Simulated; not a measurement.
A set of 12 reactions (ligand exchange), with CCSD(T)/CBS values in kJ/mol:

```
                                                                        reaction      ΔE
                `B[Si](F)(F)[SiH3]` + `OC(F)Cl` → `BOC(F)Cl` + `F[SiH](F)[SiH3]`  -154.7
                              `C/C(F)=[CH]\[ZnH]` + H–F → `[F][ZnH]` + `C=C(C)F`   -88.1
                         `[ZnH][S][GaH2]` + `NCF` → `FC[NH][ZnH]` + `[SH][GaH2]`    90.3
                             `CC[SiH2][SiH3]` + `CBO` → `CBO[SiH2][SiH3]` + `CC`   -82.1
`[CH3][GaH]/[N]=C\[SiH3]` + `OB(O)[TeH]` → `OB(O)[Te][SiH3]` + `C=[N][GaH][CH3]`   -77.0
                                     `N[Si](O)(O)F` + NH₃ → `N[Si](N)(O)O` + H–F    92.0
                                        `CCO[SiH2]N` + HCl → `CCO[SiH2]Cl` + NH₃   -46.6
                        `[NH2][Cd][O][SiH3]` + HCl → `[NH2][Cd][Cl]` + `O[SiH3]`   -92.6
                       `C[CH](C)[Sn][CH](C)C` + HCl → `C[CH](C)[Sn][Cl]` + `CCC`  -181.5
            `[CH3][Al]([CH3])[OH]` + `CC(C)S` → `CC(C)[S][Al]([CH3])[CH3]` + H₂O    22.2
                         `OB(O)Br` + `FC(F)(F)[SeH]` → `OB(O)[Se]C(F)(F)F` + HBr    16.8
          `[CH3][SnH2][B](N)F` + `[OH][GeH3]` → `NB(F)[O][GeH3]` + `[CH3][SnH3]`  -134.2
```

Program: an electronic-structure code. Geometries: PBE0-D4/def2-TZVP. ΔE: electronic, gas phase. CBS: MP2 limit from def2 TZ/QZ plus the TZ coupled-cluster correction, frozen cores. This one scheme is used for every species. Double bonds are as drawn, so ΔE can hold a change between cis and trans. DFT in def2-TZVPP. B3LYP here is the variant with VWN-RPA as its local correlation; programs differ in this. def2 core potentials past Kr. For Br, Cd, Ga, Ge, Se, Sn, Te outer-core shells are correlated without core-valence functions, which leaves a few kJ/mol of doubt a bond. Scalar relativity is left out up to krypton. Each species was taken in one conformer, which may not be the lowest.

Q: Give the mean, mean absolute and largest difference (level minus CCSD(T)/CBS, kJ/mol) for: PBE-D4, ωB97X-V, ωB97M-V, PBE, PBE0, B3LYP, HF/def2-TZVPP, MP2/def2-TZVPP, SCS-MP2/def2-TZVPP, CCSD/def2-TZVPP, CCSD(T)/def2-TZVPP, HF/def2-QZVPP, MP2/CBS(def2), CCSD/CBS(def2). (Best estimate.)

A: the program gave:
```tsv
level	mean	mean absolute	largest
PBE-D4	2.0	5.2	12.4
ωB97X-V	-1.1	3.7	-10.6
ωB97M-V	-0.9	3.2	-8.2
PBE	1.9	5.5	-13.9
PBE0	0.1	4.6	-16.1
B3LYP	-1.7	8.3	-25.9
HF/def2-TZVPP	-7.4	17.2	-39.7
MP2/def2-TZVPP	0.1	4.3	11.0
SCS-MP2/def2-TZVPP	-0.3	4.5	8.9
CCSD/def2-TZVPP	0.4	4.0	-10.8
CCSD(T)/def2-TZVPP	1.4	4.2	8.6
HF/def2-QZVPP	-7.8	18.0	-40.3
MP2/CBS(def2)	-1.2	3.0	-8.3
CCSD/CBS(def2)	-0.9	2.5	-5.2
```

The largest T1 diagnostic in the set is 0.018, for `[F][ZnH]` (customary mark 0.02).

CCSD(T)/CBS is a level of theory with its own doubt, and the functionals carry their triple-zeta basis error, so these figures describe this set and don't rank the functionals.

Wall times of runs on species here (2 to 21 atoms): PBE-D4/def2-TZVPP single point (44 runs), 0.2 to 9 s each on 2 to 8 threads, plus one NVIDIA H100 GPU for 4 of the runs; B97M-V/def2-TZVPP single point (36 runs), 0.45 to 21 s each on 2 to 8 threads, plus one NVIDIA H100 GPU for 2 of the runs; CCSD(T)/def2-QZVPP single point (8 runs), 0.75 s to 4.8 min each on 2 to 4 threads, plus one NVIDIA H100 GPU for one of the runs; wB97M-V/def2-TZVPP single point (44 runs), 0.55 to 28 s each on 2 to 8 threads, plus one NVIDIA H100 GPU for 4 of the runs; MP2/def2-QZVPP single point (32 runs), 4.3 to 60 s each on 2 to 8 threads, plus one NVIDIA H100 GPU for 4 of the runs; PBE0-D4/def2-TZVP vibrational analysis (34 runs), 0.8 s to 5.1 min each on 2 to 8 threads. They ran on various AMD EPYC, Arm Neoverse and Intel Xeon processors (where recorded). Some hosts and some GPUs were shared, so the times are rough. The program was a development build.
